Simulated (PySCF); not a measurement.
Atoms are numbered as in `[CH2:1]=[C:2]([CH3:3])[C@@:4]1([F:5])[CH2:6][C:7](=[O:8])[CH:9]=[C:10]1[F:11]`; H(Xn) means a hydrogen on atom n. Ha(C1) is cis to C3; Ha(C6) is pro-R; Hb(C6) is pro-S; Hb(C1) is trans to C3.

[PySCF 2.14: coordinates at the GFN2-xTB level; PBE0/pcSseg-1 with gauge-including orbitals; rapidly exchanging positions averaged; non-relativistic Hamiltonian; no solvent; a single conformation]

References, each an isolated molecule treated in the same way: 13C (σ = 186.93 ppm) against TMS.

Question: Do the 13C shifts follow the atomic charges (in e)? Tabulate both.

Answer: 
| atoms | hybridisation | δ (ppm) | σ para (ppm) | Hirshfeld | IAO | Mulliken | ESP-fitted |
| --- | --- | --- | --- | --- | --- | --- | --- |
| C7 | sp2 | 199.3 | -263 | +0.15 | +0.38 | +0.23 | +0.64 |
| C10 | sp2 | 199.2 | -264 | +0.11 | +0.32 | +0.36 | +0.31 |
| C2 | sp2 | 149.0 | -226 | -0.01 | -0.00 | -0.45 | +0.26 |
| C9 | sp2 | 122.8 | -196 | -0.07 | -0.26 | -0.15 | -0.47 |
| C1 | sp2 | 120.1 | -183 | -0.11 | -0.32 | -0.02 | -0.58 |
| C4 | sp3 | 102.0 | -158 | +0.10 | +0.28 | +0.10 | +0.22 |
| C6 | sp3 | 55.2 | -122 | -0.09 | -0.34 | -0.15 | -0.45 |
| C3 | sp3 | 22.0 | -82 | -0.12 | -0.43 | -0.13 | -0.55 |

Correlation coefficients of δ with charge over these carbons: Hirshfeld +0.75, IAO +0.78, Mulliken +0.48, ESP-fitted +0.76; with the paramagnetic shielding -1.00. Among the 5 sp2 carbons alone: Hirshfeld +0.99, IAO +0.99, Mulliken +0.69, ESP-fitted +0.90. With so few points, grouped by hybridisation, these coefficients are fragile. Charge is one influence among several: hybridisation and low-lying excitations act through the paramagnetic term.

Shifts are as computed. Against solution values, carbons near 30 ppm lie about +3 ppm off and those near 130 ppm about +5 ppm. Of 1211 compounds with measured shifts, 218 miss one by over three times the rms of a fit or turn the order of signals round; such compounds aren't used in these exercises.

The PBE0/pcSseg-1 NMR shielding run behind this (19 atoms in its input) took 77 s on one thread of Intel Xeon Platinum 8375C, with a peak memory of 1.1 GiB. The host was shared with other jobs, which can slow a run.
